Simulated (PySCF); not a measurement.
Spectrum to structure. The calculation used PySCF, TDDFT PBE0/def2-SVPD, vertical, gas phase, core orbitals frozen in the response. Geometries: GFN2-xTB, one conformer each.

```tsv
state	E (eV)	λ (nm)	f
S1	5.11	242.5	0.0020
S2	6.48	191.3	0.033
S3	6.65	186.5	0.0024
S4	6.88	180.2	0.017
S5	7.17	172.8	0.051
S6	7.31	169.7	0.104
```

Triplets computed (Tamm–Dancoff): 4.38, 4.50 eV.

Question: Which structure fits? All have the formula C7H11N.
A. `[H]/N=C1\CC[C@H](C=C)C1`
B. `CCN1C[C@H]1C#CC`
C. `C(=C\[C@H]1CN1)/C1CC1`

Answer: A. Its S1, at 5.11 eV, is the lowest among the candidates; the nearest of the others has S1 at 5.97 eV. S1 is HOMO→LUMO (93%). Löwdin shares by element: HOMO nitrogen 54%, carbon 20% or more, hydrogen 8% or more (atoms not listed hold the other 18%); LUMO carbon 45% or more, nitrogen 26% (atoms not listed hold the other 28%). At the same level the other candidates give, for their lowest levels:
- `C(=C\[C@H]1CN1)/C1CC1`: 6.18 eV (f 0.315); 6.22 eV (f 0.020); 6.55 eV (f 0.016); 6.61 eV (f 0.015); 6.68 eV (f 0.398); T1 4.11 eV; HOMO -6.43, LUMO 0.44 eV
- `CC#C[C@@H]1CN1CC`: 5.97 eV (f 0.014); 6.12 eV (f 0.014); 6.28 eV (f 0.063); 6.72 eV (f 0.015); 6.86 eV (f 0.006); T1 5.12 eV; HOMO -6.45, LUMO 0.64 eV

Run times: 3 timed runs behind this (TDDFT PBE0/def2-SVPD; inputs of 19 atoms) needed 38 s to 1.8 min of wall time each, on one thread of various Arm Neoverse processors. The hosts were shared with other jobs.
